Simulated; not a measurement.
Q: Predict a relaxed structure of SiEtMe3 (C5H14Si), charge 0, singlet, at PBE-D4/def2-SVP.

A: 
```xyz
20

Si    0.331    0.114    0.356
C    -1.313   -0.748   -0.072
C    -1.728   -0.666   -1.549
H    -2.104   -0.307    0.575
H    -1.230   -1.812    0.246
H    -2.689   -1.185   -1.746
H    -1.853    0.387   -1.880
H    -0.967   -1.125   -2.215
C     0.228    1.949   -0.113
H     0.081    2.081   -1.205
H     1.160    2.485    0.167
H    -0.617    2.448    0.406
C     1.749   -0.701   -0.604
H     2.721   -0.221   -0.365
H     1.595   -0.620   -1.701
H     1.834   -1.779   -0.353
C     0.650   -0.049    2.218
H     0.709   -1.114    2.523
H    -0.162    0.427    2.807
H     1.605    0.438    2.505
```
Point group Cs (tolerance 0.1 Å). This is one stationary point.

Time and hardware: the PBE-D4/def2-SVP relaxation behind this (20 atoms in its input) took 7 s of wall time on one NVIDIA H100 GPU, with 2 threads of AMD EPYC 7R13. The host and GPU were shared with other jobs. The program was a development build.
